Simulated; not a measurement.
Reactions of BCl$_{2}$H$_{2}$N (`NB(Cl)Cl`).

Isolated molecules relaxed with PBE0-D4/def2-TZVP; ΔE leaves out vibrations. CBS: MP2 limit from def2 TZ/QZ plus the TZ coupled-cluster correction, frozen cores. This one scheme is used for every species. Double bonds are as drawn, so ΔE can hold a change between cis and trans. For Ge outer-core shells are correlated without core-valence functions, which leaves a few kJ/mol of doubt a bond. Scalar relativity is left out up to krypton. One conformer a species, not always the lowest.

```csv
reaction,CCSD(T)/CBS(def2) (eV)
`NB(Cl)Cl` + `[AlH2]/[CH]=C/Cl` → `ClBCl` + `N/C(Cl)=[CH]/[AlH2]`,1.62
`NB(Cl)Cl` + `[SiH3]B1CN1` → `ClB(Cl)B1CN1` + `N[SiH3]`,?
`NB(Cl)Cl` + `[BH2][GeH2][SiH3]` → `[SiH3][GeH2][B](Cl)Cl` + `BN`,-0.29
`NB(Cl)Cl` + H₂O → `NB(O)Cl` + HCl,-0.37
`NB(Cl)Cl` + CH₃NH₂ → `CNB(Cl)Cl` + NH₃,?
`NB(Cl)Cl` + trifluoromethane → `FC(F)(F)B(Cl)Cl` + NH₃,?
`NB(Cl)Cl` + H–F → `FB(Cl)Cl` + NH₃,-0.05
`NB(Cl)Cl` + `O[B-]1(O)OC(C(F)(F)F)=CC(C(F)(F)F)=[O+]1` → `FC(F)(F)C1=CC(C(F)(F)F)=[O+][B-](Cl)(Cl)O1` + `NB(O)O`,-0.07
`NB(Cl)Cl` + H₂ → `ClBCl` + NH₃,1.05
`NB(Cl)Cl` + `N[SiH](F)[SiH2][SiH3]` → `NB(N)Cl` + `F[SiH](Cl)[SiH2][SiH3]`,-0.47
```

(1) Fill in the missing values. (Estimate.)

Largest T1 diagnostic: 0.015, for `O[B-]1(O)OC(C(F)(F)F)=CC(C(F)(F)F)=[O+]1`.

Results:

(1) The calculation gave: `NB(Cl)Cl` + `[SiH3]B1CN1` → `ClB(Cl)B1CN1` + `N[SiH3]`: +0.82 eV; `NB(Cl)Cl` + CH₃NH₂ → `CNB(Cl)Cl` + NH₃: -0.15 eV; `NB(Cl)Cl` + trifluoromethane → `FC(F)(F)B(Cl)Cl` + NH₃: +1.57 eV.

Wall-clock times of runs on species here (2 to 19 atoms): PBE0-D4/def2-TZVP relaxation (27 runs), 0.15 to 80 s each on 2 to 11 threads, plus one NVIDIA H100 GPU for 3 of the runs; PBE0-D4/def2-TZVP vibrational analysis (21 runs), 0.15 s to 3 min each on 2 to 4 threads. They ran on various AMD EPYC, Arm Neoverse and Intel Xeon processors (where recorded). Some hosts and some GPUs were shared with other jobs. The program was a development build.
